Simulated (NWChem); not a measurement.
|  | SMILES | formula | geometry optimised at |
|---|---|---|---|
| A | c1(F)c(F)occ1 | C4H2F2O | PBE0/def2-SVP |
| B | [NH2][GeH2][OH] | GeNH5O | PBE0/def2-SVP |
| C | C[O][Be][Cl] | CH3BeClO | B3LYP/6-31G* (spherical d) |
| D | [SH][Zn][SeH] | ZnH2SeS | PBE0/def2-SVP |

Problem. Rank by dipole moment, lowest first, as NWChem gives it at TPSS/3-21G. Flexible species stand in one conformer each, which need not be the lowest.

Solution. B (0.77 D), D (1.43 D), A (1.75 D), C (3.75 D)
